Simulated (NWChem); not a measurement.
```csv
,SMILES,formula,geometry optimised at
A,[TeH][SiH3],SiH4Te,PBE0/def2-SVP
B,[SiH3][Te]I,SiH3TeI,PBE0/def2-SVP
C,[GeH3][SiH3],GeSiH6,PBE0/def2-SVP
D,[CH3][GeH3],CH6Ge,PBE0/def2-SVP
```

### Question
Rank by lowest singlet excitation energy, lowest first, as NWChem gives it at CAM-B3LYP/def2-SVPD, TDA; def2 core potentials past Kr.

### Answer
B (2.12 eV), A (4.21 eV), C (7.45 eV), D (8.25 eV)
